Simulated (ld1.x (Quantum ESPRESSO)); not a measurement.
# californium ultrasoft: all-electron and pseudo phase curves

Cf (Z = 98), ultrasoft, made with ld1.x (Quantum ESPRESSO) 7.5 (PBEsol, scalar-relativistic). Core [Rn] 5f9, reference 6d1 7s1 7p0 (charge +1). Waves: 7s (bound): rcut 2.25, rcutus 3.10 bohr; 7s channel at 0.5 Ry: rcut 2.25, rcutus 3.10 bohr; 7p (bound, empty): rcut 3.10, rcutus 3.25 bohr; 7p channel at 3 Ry: rcut 3.10, rcutus 3.25 bohr; 6d (bound): rcut 2.75, rcutus 3.65 bohr; 6d channel at 0.8 Ry: rcut 2.75, rcutus 3.65 bohr. Local part: all-electron potential smoothed inside 2.60 bohr (lloc = -1). Core correction: Bessel-smoothed model core inside 1.40 bohr. Augmentation charge: PSQ, radius 2.35 bohr.

The phase is arctan(r·u′/u) with u = r·R(r), unwrapped; energies in Ry, scanned from -3 to 5 Ry. A pole is an energy at which the radial function vanishes at the test radius. The pseudo phase is shifted by a multiple of π to meet the all-electron one at the reference energy, and phase errors are pseudo minus all-electron; the curves can meet again beyond the range given. Levels narrower than the energy grid can be missing from the lists of poles. Where the grid stepped over a known ghost or core level, its pole and its step of π were put in at the level’s energy.

Question: For each channel, where are the poles, and over which energies does the pseudopotential scatter like the atom?

Answer:

| channel | radius (bohr) | reference energy (Ry) | poles, all-electron | poles, pseudo | unbroken range about the reference energy with phases within 0.05 rad | phase error 1 Ry above the reference energy (rad) |
| --- | --- | --- | --- | --- | --- | --- |
| s | 3.94 | -0.75 | -0.14, 3.78 | -0.86, -0.14, 3.60 | -0.9 to 4.5 | -0.000 |
| p | 3.94 | -0.40 | -2.46, 0.90 | 0.71, 1.21, 4.94 | -2.4 to 0.8 | -0.028 |
| d | 3.94 | -0.57 | -0.33, 2.57 | -0.33, 2.29 | below 2.5 | -0.002 |

Note: ghost state, extra bound levels that the all-electron valence spectrum of the same l lacks: s at -11.8 eV. A true bound ghost makes a file unfit for plane-wave use.

Phases in the s channel:

| E (Ry) | all-electron | pseudo |
| --- | --- | --- |
| -3.00 | 1.393 | 4.534 |
| -2.76 | 1.381 | 4.522 |
| -2.52 | 1.365 | 4.507 |
| -2.28 | 1.346 | 4.488 |
| -2.04 | 1.320 | 4.462 |
| -1.80 | 1.282 | 4.424 |
| -1.56 | 1.221 | 4.362 |
| -1.32 | 1.101 | 4.243 |
| -1.08 | 0.764 | 3.905 |
| -0.84 | -0.487 | -0.487 |
| -0.60 | -1.269 | -1.269 |
| -0.36 | -1.480 | -1.480 |
| -0.12 | -1.577 | -1.577 |
| 0.12 | -1.641 | -1.641 |
| 0.36 | -1.696 | -1.696 |
| 0.60 | -1.755 | -1.755 |
| 0.84 | -1.831 | -1.831 |
| 1.08 | -1.957 | -1.957 |
| 1.32 | -2.229 | -2.234 |
| 1.56 | -3.014 | -3.039 |
| 1.80 | -3.980 | -4.002 |
| 2.04 | -4.334 | -4.346 |
| 2.28 | -4.478 | -4.487 |
| 2.52 | -4.555 | -4.564 |
| 2.76 | -4.604 | -4.613 |
| 3.00 | -4.639 | -4.649 |
| 3.24 | -4.666 | -4.677 |
| 3.48 | -4.689 | -4.701 |
| 3.72 | -4.708 | -4.724 |
| 3.96 | -4.726 | -4.747 |
| 4.20 | -4.743 | -4.771 |
| 4.44 | -4.760 | -4.802 |
| 4.68 | -4.779 | -4.846 |
| 4.92 | -4.800 | -4.922 |

The calculation behind this took 1.9 s of wall time on one thread (processor not recorded).
